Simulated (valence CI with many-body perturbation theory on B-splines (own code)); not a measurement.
**Forbidden lines of Db XXIII**

Calculated by valence CI with perturbative core correlation (CI+MBPT): five valence electrons over a frozen Dirac-Fock core [Xe] 4f14 5d10, radial functions for each j: 7 s, 7 p, 7 d, 7 f, 4 g, 2 h, with the one-electron correlation potential Σ1, the two-electron term Σ2, the three-electron term Σ3, Breit, model QED; selected CI, second order for the rest, scaled by the run's own slope (own B-spline code, finite nucleus).

No measured levels were compared; by estimate terms of the open shell hold to a few per cent of their energy, and close levels can change places; configurations with another count of f electrons can be misplaced by thousands of cm⁻¹. Among the levels kept, up to 1200 cm⁻¹ of a level comes from second order outside the variational space, and about a tenth of that is noise between levels of different J, which matters for small intervals. The start configuration was taken from a lighter ion of the sequence.

Lines 1 to 50 of 120 in falling wavelength, among levels below 33.498 eV, chosen from the decays that carry over 1 % of a level's rate. Wavelengths and rates use the calculated energies, so an error of 2000 cm⁻¹ moves a line at 8562 Å by 17 % and its rate by three times that or more. Electric multipoles are in the length gauge, E1 and E2 with the static RPA response of the core. Weak lines are less certain than strong ones. Lines between different terms over intervals too small for the method are left out, as are lines whose strength nearly cancels. Where a level lies close to another of its J and parity, the split of strength between their lines is uncertain.

Levels are named by their leading jj configuration (3d3/2^4 stands for four electrons in 3d with j = 3/2), which in mixed levels can hold well under half, so a name can repeat and another be missing. Letters in brackets count levels of one name in rising energy.

```tsv
λ vac (Å)	Upper	Lower	Type	A (s⁻¹)	Branch %
11470	(5f5/2^2 5f7/2 6s^2) J=7/2 [a]	(5f5/2^2 5f7/2 6s^2) J=9/2 [a]	M1	9.18e+00	4.6
8562	(5f5/2^2 5f7/2 6s^2) J=15/2	(5f5/2^2 5f7/2 6s^2) J=13/2	M1	2.08e+01	100.0
8374	(5f5/2 5f7/2^2 6s^2) J=1/2	(5f5/2 5f7/2^2 6s^2) J=3/2 [a]	M1	1.32e+01	1.3
8096	(5f5/2 5f7/2^2 6s^2) J=15/2	(5f5/2 5f7/2^2 6s^2) J=13/2 [a]	M1	1.33e+01	1.4
7698	(5f5/2^2 5f7/2 6s^2) J=9/2 [a]	(5f5/2^2 5f7/2 6s^2) J=11/2 [a]	M1	1.58e+01	1.8
7553	(5f5/2^2 5f7/2 6s^2) J=9/2 [b]	(5f5/2^2 5f7/2 6s^2) J=7/2 [b]	M1	4.24e+01	21.9
7270	(5f5/2^3 6s^2) J=5/2	(5f5/2^3 6s^2) J=3/2	M1	4.90e+00	94.3
5763	(5f5/2 5f7/2^2 6s^2) J=13/2 [b]	(5f5/2 5f7/2^2 6s^2) J=11/2 [a]	M1	8.45e+00	1.3
5514	(5f5/2 5f7/2^2 6s^2) J=11/2 [b]	(5f5/2 5f7/2^2 6s^2) J=9/2 [a]	M1	5.44e+01	6.2
5498	(5f5/2^2 5f7/2 6s^2) J=3/2 [a]	(5f5/2^3 6s^2) J=5/2	M1	1.48e+01	2.7
5498	(5f5/2^2 5f7/2 6s^2) J=5/2 [a]	(5f5/2^3 6s^2) J=5/2	M1	3.05e+01	5.0
5496	(5f5/2^2 5f7/2 6s^2) J=3/2 [b]	(5f5/2^2 5f7/2 6s^2) J=5/2 [a]	M1	1.61e+01	4.6
5496	(5f5/2^2 5f7/2 6s^2) J=3/2 [b]	(5f5/2^2 5f7/2 6s^2) J=3/2 [a]	M1	5.85e+01	16.9
5494	(5f5/2^2 5f7/2 6s^2) J=1/2	(5f5/2^2 5f7/2 6s^2) J=3/2 [a]	M1	3.37e+01	4.8
5486	(5f5/2^2 5f7/2 6s^2) J=13/2	(5f5/2^2 5f7/2 6s^2) J=11/2 [a]	M1	1.48e+02	100.0
5439	(5f5/2^2 5f7/2 6s^2) J=5/2 [b]	(5f5/2^2 5f7/2 6s^2) J=5/2 [a]	M1	1.39e+01	1.8
5259	(5f5/2 5f7/2^2 6s^2) J=7/2 [d]	(5f5/2 5f7/2^2 6s^2) J=5/2 [b]	M1	5.83e+01	5.0
4985	(5f5/2^2 5f7/2 6s^2) J=11/2 [b]	(5f5/2^2 5f7/2 6s^2) J=13/2	M1	1.40e+01	10.0
4902	(5f5/2^2 5f7/2 6s^2) J=7/2 [a]	(5f5/2^3 6s^2) J=5/2	M1	4.87e+00	2.5
4542	(5f5/2 5f7/2^2 6s^2) J=11/2 [a]	(5f5/2^2 5f7/2 6s^2) J=11/2 [b]	M1	3.35e+01	3.1
4352	(5f5/2 5f7/2^2 6s^2) J=17/2	(5f5/2 5f7/2^2 6s^2) J=15/2	M1	7.61e+01	13.0
4232	(5f5/2 5f7/2^2 6s^2) J=3/2 [a]	(5f5/2^2 5f7/2 6s^2) J=5/2 [b]	M1	7.94e+01	4.7
3953	(5f5/2^2 5f7/2 6s^2) J=11/2 [b]	(5f5/2^2 5f7/2 6s^2) J=9/2 [a]	M1	4.98e+01	35.6
3838	(5f5/2 5f7/2^2 6s^2) J=9/2 [a]	(5f5/2^2 5f7/2 6s^2) J=7/2 [b]	M1	5.66e+01	3.1
3643	(5f5/2 5f7/2^2 6s^2) J=13/2 [a]	(5f5/2^2 5f7/2 6s^2) J=13/2	M1	1.67e+02	8.2
3597	(5f5/2 5f7/2^2 6s^2) J=7/2 [c]	(5f5/2 5f7/2^2 6s^2) J=7/2 [b]	M1	1.04e+02	10.7
3596	(5f5/2 5f7/2^2 6s^2) J=7/2 [c]	(5f5/2 5f7/2^2 6s^2) J=9/2 [b]	M1	4.81e+01	5.0
3566	(5f5/2 5f7/2^2 6s^2) J=9/2 [b]	(5f5/2^2 5f7/2 6s^2) J=9/2 [b]	M1	2.79e+02	20.8
3565	(5f5/2 5f7/2^2 6s^2) J=7/2 [b]	(5f5/2^2 5f7/2 6s^2) J=9/2 [b]	M1	2.50e+01	4.4
3556	(5f5/2 5f7/2^2 6s^2) J=15/2	(5f5/2^2 5f7/2 6s^2) J=15/2	M1	3.62e+02	37.5
3529	(5f5/2^2 5f7/2 6s^2) J=7/2 [b]	(5f5/2^3 6s^2) J=5/2	M1	6.65e+02	95.8
3518	(5f5/2 5f7/2^2 6s^2) J=7/2 [a]	(5f5/2^2 5f7/2 6s^2) J=7/2 [b]	M1	6.22e+01	4.0
3345	(5f5/2^2 5f7/2 6s^2) J=9/2 [b]	(5f5/2^2 5f7/2 6s^2) J=9/2 [a]	M1	1.03e+02	53.2
3249	(5f5/2 5f7/2^2 6s^2) J=5/2 [a]	(5f5/2^2 5f7/2 6s^2) J=3/2 [b]	M1	1.21e+02	10.5
3231	(5f5/2 5f7/2^2 6s^2) J=11/2 [b]	(5f5/2^2 5f7/2 6s^2) J=9/2 [b]	M1	1.36e+02	15.4
3131	(5f5/2^2 5f7/2 6s^2) J=3/2 [a]	(5f5/2^3 6s^2) J=3/2	M1	5.24e+02	97.2
3130	(5f5/2^2 5f7/2 6s^2) J=5/2 [a]	(5f5/2^3 6s^2) J=3/2	M1	5.81e+02	95.0
3127	(5f5/2 5f7/2^2 6s^2) J=13/2 [b]	(5f5/2 5f7/2^2 6s^2) J=13/2 [a]	M1	5.42e+01	8.2
3025	(5f5/2 5f7/2^2 6s^2) J=7/2 [b]	(5f5/2^2 5f7/2 6s^2) J=5/2 [b]	M1	3.88e+02	69.0
3019	(5f5/2 5f7/2^2 6s^2) J=7/2 [d]	(5f5/2 5f7/2^2 6s^2) J=7/2 [b]	M1	1.71e+02	14.7
2990	(5f5/2^2 5f7/2 6s^2) J=11/2 [a]	(5f5/2^3 6s^2) J=9/2	M1	1.21e+03	100.0
2942	(5f5/2 5f7/2^2 6s^2) J=9/2 [a]	(5f5/2^2 5f7/2 6s^2) J=7/2 [a]	M1	4.12e+02	22.6
2909	(5f7/2^3 6s^2) J=9/2	(5f5/2 5f7/2^2 6s^2) J=11/2 [a]	M1	8.39e+01	5.2
2878	(5f5/2^3 6s^2) J=5/2	(5f5/2^3 6s^2) J=9/2	E2	2.90e-01	5.6
2813	(5f5/2 5f7/2^2 6s^2) J=11/2 [b]	(5f5/2^2 5f7/2 6s^2) J=11/2 [b]	M1	5.44e+02	61.5
2797	(5f5/2 5f7/2^2 6s^2) J=1/2	(5f5/2^2 5f7/2 6s^2) J=1/2	M1	9.97e+01	10.0
2796	(5f5/2 5f7/2^2 6s^2) J=1/2	(5f5/2^2 5f7/2 6s^2) J=3/2 [b]	M1	7.36e+02	74.0
2750	(5f5/2 5f7/2^2 6s^2) J=7/2 [a]	(5f5/2^2 5f7/2 6s^2) J=7/2 [a]	M1	3.55e+02	22.6
2749	(5f5/2^2 5f7/2 6s^2) J=3/2 [b]	(5f5/2^3 6s^2) J=5/2	M1	2.42e+02	70.0
2744	(5f7/2^3 6s^2) J=15/2	(5f5/2 5f7/2^2 6s^2) J=15/2	M1	6.10e+02	26.8
```

Cost: the run behind this took 32 min of wall time on one thread of Intel Xeon at 2.3 GHz. The host was shared with other jobs.
